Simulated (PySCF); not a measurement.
Cartesian coordinates in Å; atom numbers follow the order of the lines, from 1:
```xyz
39

Si    0.0833    0.1482    0.5063
C     0.3861    0.1396    2.3798
C     0.5151    1.4796    3.1000
H     1.2948   -0.4666    2.5464
H    -0.4333   -0.4512    2.8276
H     0.7073    1.3494    4.1774
H     1.3347    2.0910    2.6939
H    -0.4016    2.0849    3.0130
C     1.7025    0.4590   -0.4157
C     2.3503    1.8075   -0.1127
H     1.4988    0.3702   -1.4950
H     2.4026   -0.3615   -0.1784
H     3.2246    1.9988   -0.7551
H     1.6374    2.6340   -0.2613
H     2.6979    1.8669    0.9303
N    -1.0929    1.4045    0.2656
C    -1.8750    1.7479   -0.9101
C    -3.2028    0.9917   -0.9610
C    -1.0795    1.5273   -2.1885
H    -1.4881    1.7853    1.1179
H    -2.1091    2.8286   -0.8539
H    -3.0160   -0.0859   -1.0931
H    -3.8351    1.3357   -1.7954
H    -3.7694    1.1299   -0.0267
H    -0.8248    0.4616   -2.3029
H    -1.6679    1.8300   -3.0673
H    -0.1471    2.1105   -2.1809
N    -0.6023   -1.3579   -0.0626
C     0.0201   -2.6398   -0.3693
C     0.9962   -3.1084    0.7093
C     0.6756   -2.6426   -1.7483
H    -1.5786   -1.4537    0.1933
H    -0.7970   -3.3817   -0.4064
H     1.8610   -2.4285    0.7805
H     1.3863   -4.1149    0.4903
H     0.5067   -3.1338    1.6944
H     1.5246   -1.9439   -1.7864
H     1.0550   -3.6442   -2.0056
H    -0.0483   -2.3364   -2.5178
```

Geometry: PBE0-D3(BJ)/def2-SVP; GIAO shifts from PySCF 2.14, gas phase, non-relativistic, averaged over equivalent atoms.

At KT2/pcSseg-1 (358 basis functions):
```json
{"atoms": "Si1", "δ (ppm)": "-9.2"}
{"atoms": "C17/C29", "δ (ppm)": "50.2"}
{"atoms": "C18/C19/C30/C31", "δ (ppm)": "29.2"}
{"atoms": "C2/C9", "δ (ppm)": "19.4"}
{"atoms": "C3/C10", "δ (ppm)": "12.1"}
{"atoms": "H21/H33", "δ (ppm)": "3.20"}
{"atoms": "H22/H23/H24/H25/H26/H27/H34/H35/H36/H37/H38/H39", "δ (ppm)": "1.22"}
{"atoms": "H6/H7/H8/H13/H14/H15", "δ (ppm)": "1.11"}
{"atoms": "H20/H32", "δ (ppm)": "0.95"}
{"atoms": "H4/H5/H11/H12", "δ (ppm)": "0.76"}
{"atoms": "N16/N28", "δ (ppm)": "70.6"}
```

References, each an isolated molecule treated in the same way: TMS for ²⁹Si (361.05 ppm) and ¹³C (183.22 ppm) and ¹H (31.18 ppm); NH3 for ¹⁵N (264.30 ppm).

Question: What do these become at PBE0/pcSseg-1?

Answer: 
| atoms | δ at PBE0/pcSseg-1 | change |
| --- | --- | --- |
| Si1 | -8.4 | +0.8 |
| C17/C29 | 46.8 | -3.4 |
| C18/C19/C30/C31 | 28.3 | -0.9 |
| C2/C9 | 16.2 | -3.2 |
| C3/C10 | 10.8 | -1.3 |
| H21/H33 | 2.96 | -0.24 |
| H22/H23/H24/H25/H26/H27/H34/H35/H36/H37/H38/H39 | 1.16 | -0.06 |
| H6/H7/H8/H13/H14/H15 | 1.04 | -0.07 |
| H20/H32 | 0.62 | -0.33 |
| H4/H5/H11/H12 | 0.58 | -0.18 |
| N16/N28 | 62.1 | -8.5 |

References, each an isolated molecule treated in the same way: TMS for ²⁹Si (σref 351.99) and ¹³C (σref 184.41) and ¹H (σref 31.27); ¹⁵N (σref 265.67) vs NH3.

The largest change is at N16/N28 (nitrogen bonded to C, Si, H). Cost: 358 basis functions. The order of the carbon signals is the same at both levels.

Experimental scales use liquid or dissolved standards, which lie at an offset from isolated NH3 (liquid NH3: subtract about 20 ppm).

Wall-clock times with 39 atoms in the input: KT2/pcSseg-1 NMR shielding, 92 s; PBE0/pcSseg-1 NMR shielding, 1.7 min. They ran on 2 threads of Intel Xeon 6975P-C. The times give a sense of scale, and aren't a controlled comparison. The hosts were shared with other jobs, which can slow a run.
